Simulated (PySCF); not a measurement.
Magnetisability: `C[N]1=CC=[N](C)->[Ni]<-1([Cl])[Cl]`, C₄H₈Cl₂N₂Ni

Geometry:
```tsv
atom	x (Å)	y (Å)	z (Å)
Ni1	-0.970	-0.972	0.014
N2	0.985	-0.861	-0.007
C3	1.959	-1.911	-0.013
C4	1.376	0.363	-0.011
C5	0.361	1.376	-0.006
N6	-0.862	0.983	0.006
C7	-1.913	1.954	0.008
H8	1.813	-2.536	0.869
H9	2.981	-1.518	-0.031
H10	1.786	-2.550	-0.880
H11	2.430	0.640	-0.018
H12	0.635	2.430	-0.013
H13	-1.522	2.977	-0.002
H14	-2.552	1.788	-0.862
H15	-2.539	1.800	0.888
Cl16	-2.997	-0.964	0.047
Cl17	-0.969	-3.000	0.013
```

Computed with PySCF 2.14.0, GIAO BLYP/def2-SVP (def2-TZVP on Ni) magnetisability, rotational g tensor and spin-rotation constants, non-relativistic, gas phase. Geometry: GFN2-xTB.

The gap is small, so the large paramagnetic part is uncertain.

**Question.** How diamagnetic is it, and how anisotropic?

**Answer.** Isotropic -1314 × 10⁻³⁰ J/T², or -79.1 × 10⁻⁶ cm³/mol; principal values -1547, -1342, -1053 × 10⁻³⁰ J/T², anisotropy 430 × 10⁻³⁰ J/T² (root of half the summed squared differences of the principal values). The susceptibility is in cgs units.

**Question.** Split it along the inertial axes a, b, c into diamagnetic and paramagnetic parts about the centre of mass, with the quadrupole moment.

**Answer.** 
```tsv
axis	χ (10⁻⁶ cm³/mol)	diamagnetic (10⁻⁶ cm³/mol)	paramagnetic (10⁻⁶ cm³/mol)	summed x² of all electrons (Å²)	quadrupole Θ (D Å)
a	-63.4	-1131.6	1068.1	264.7	+8.34
b	-80.8	-1202.8	1122.0	247.9	-0.84
c	-93.2	-2174.8	2081.6	18.8	-7.50
```
Anisotropies 2χaa − χbb − χcc = +47.1 and 2χbb − χaa − χcc = -5.0 × 10⁻⁶ cm³/mol. Θ is traceless in Buckingham's convention.

**Question.** And the rotational g tensor?

**Answer.** 
| axis | rotational constant (GHz) | g | nuclear part | electronic part |
| --- | --- | --- | --- | --- |
| a | 1.1417 | -0.0355 | 0.5374 | -0.5729 |
| b | 1.1261 | -0.0230 | 0.5706 | -0.5936 |
| c | 0.5709 | -0.0073 | 0.5510 | -0.5583 |

Asymmetric top; isotopes 12C, 35Cl, 1H, 14N, 58Ni; no vibrational averaging.

Run time: the PySCF run behind this (17 atoms in its input) needed 2.3 min of wall time on one thread of Arm Neoverse V1, with a peak memory of 1.2 GiB. The host was shared, so the time is rough.
